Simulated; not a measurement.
Breaking the O2–H3 bond in HLiO (SMILES [Li][OH]) (multiplicity 1 held, fragments rigid). Energies count from the point at 0.951 Å.
Geometry at that point (charge 0, multiplicity 1):
```csv
atom,x (Å),y (Å),z (Å)
Li,0.0000,0.0000,-1.2587
O,0.0000,0.0000,0.3139
H,0.0000,0.0000,1.2652
```

R- and RO- levels are restricted; in cc, def2 and unpolarised 6-31G sets they are followed outwards from rest. U- levels take the lowest unrestricted solution at each point, which mixes spins at long bonds. Full CI gives the lowest state of the spin. Levels need not reach the same state.

Frozen-core correlation.

Run with an electronic-structure code (Gaussian basis) for Hartree–Fock, density functionals and correlated methods. Values without a source in brackets are computed.

The comparison value is 472.5 kJ/mol (FCI/6-31G). Full CI is exact for the correlated electrons in its own basis alone.

Question: Order these levels by the size of their error in the energy at R = 3.044 Å, against full CI in the same basis, smallest first: R-SCS-MP2/6-31G, R-MP2/6-31G, U-MP2/6-31G, R-HF/6-31G, R-CCSD/6-31G. Give each level's value less the comparison value.

Answer: U-MP2/6-31G (8.8 kJ/mol), R-CCSD/6-31G (39.2 kJ/mol), R-SCS-MP2/6-31G (109.1 kJ/mol), R-MP2/6-31G (151.8 kJ/mol), R-HF/6-31G (447.0 kJ/mol)

At this stretch restricted CCSD ends too high, which is a failure of the method on a closed-shell reference and not the bond's true energy.

Doubts at one or more of the structures used: a restricted determinant that unrestricted orbitals would lower (R-SCS-MP2/6-31G, R-MP2/6-31G, R-HF/6-31G, R-CCSD/6-31G); a spin-contaminated determinant (U-MP2/6-31G); other coupled-cluster roots lie near (R-CCSD/6-31G); T1 above 0.05 (R-CCSD/6-31G).

The program is a quantum-chemistry and plane-wave code.
